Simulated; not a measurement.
The numbers below are computed, except where a source is named.
Problem. These are the eigenvalues of the occupied orbitals of an atom or ion with whole-number occupations (eV). Code: a radial shooting solver on a logarithmic mesh with Libxc functionals. Model: non-relativistic Kohn-Sham, LDA (Slater exchange, Perdew-Wang correlation), spin-unpolarised, spherical densities, point nucleus.

orbital  eigenvalue
1s        -117734.9
2s        -26816.20
2p        -26334.14
3s        -11368.07
3p        -11188.73

Which element is it, and in what charge state? The configuration may be excited.

Solution. Z = 96, curium, charge +83: Cm83+ in [Ne] 3s2 3p1. The list shows which subshells hold electrons but not how many an open one holds; the 1s level, -4326.7 hartree, gives Z - s = 93.0 by -(Z - s)^2/2, which with screening narrows Z to a few neighbours, and the depths of the outer levels then fix element, charge and occupations together.

Time and hardware: the run behind this needed 0.04 s of wall time on one thread (processor not recorded).
